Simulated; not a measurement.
Reactions of `C[SiH](N)BF`.

Isolated molecules relaxed with PBE0-D4/def2-TZVP; ΔE leaves out vibrations. CBS: MP2 limit from def2 TZ/QZ plus the TZ coupled-cluster correction, frozen cores. This one scheme is used for every species, atoms too. DFT in def2-TZVPP. Open shells (•) are unrestricted, without spin–orbit coupling. Spin–orbit coupling would lower the free atoms: a little for B, C, F, Si. Bonds to Se are less sure, by a few kJ/mol each and by 10 to 20 or more in all where they break to atoms, as the def2 sets lack core-valence functions. Scalar relativity is left out up to krypton. Each species was taken in one conformer, which may not be the lowest.

| reaction | HF/CBS(def2) (kJ/mol) | ωB97M-V (kJ/mol) | B2PLYP (kJ/mol) | CCSD/CBS(def2) (kJ/mol) | CCSD(T)/CBS(def2) (kJ/mol) |
| --- | --- | --- | --- | --- | --- |
| `C[SiH](N)BF` + H₂S → `FBS` + `C[SiH2]N` | -118 | -117 | -119 | -113 | -114 |
| `C[SiH](N)BF` + `CCOCN` → `C[SiH](N)CN` + `CCOBF` | -222 | -229 | -225 | -226 | -226 |
| `C[SiH](N)BF` + `O[SiH3]` → `C[SiH](N)O[SiH3]` + `BF` | -191 | -170 | -170 | -171 | -169 |
| `C[SiH](N)BF` → `BF` + `C[Si]N` | 112 | 116 | 114 | 122 | 123 |
| `C[SiH](N)BF` + H₂Se → `C[SiH](N)[SeH]` + `BF` | -111 | -107 | -106 | -109 | -109 |
| `C[SiH](N)BF` + SiH₄ → `N[SiH]([SiH3])BF` + CH₄ | 5 | -3 | -6 | -5 | -7 |
| `C[SiH](N)BF` → B• + C• + F• + 7 H• + N• + Si• | 3269 | 4395 | 4340 | 4321 | 4374 |
| `C[SiH](N)BF` + HCl → `N[SiH](Cl)BF` + CH₄ | -132 | -124 | -127 | -122 | -122 |
| `C[SiH](N)BF` → `BN(C)[SiH2]F` | -112 | -101 | -103 | -103 | -103 |
| `C[SiH](N)BF` → `CBF` + `N[SiH]` | 92 | 98 | 96 | 106 | 108 |

Largest T1 diagnostic: 0.015, for `N[SiH]`.

Wall times of runs on species here (2 to 15 atoms): PBE0-D4/def2-TZVPP single point (21 runs), 0.2 to 7.5 s each on 2 to 4 threads, plus one NVIDIA H100 GPU for one of the runs; PBE0-D4/def2-TZVP relaxation (21 runs), 0.6 s to 1.9 min each on 2 to 4 threads, plus one NVIDIA H100 GPU for one of the runs. They ran on various AMD EPYC and Arm Neoverse processors (where recorded). Some hosts and some GPUs were shared, so the times are rough. The program was a development build.
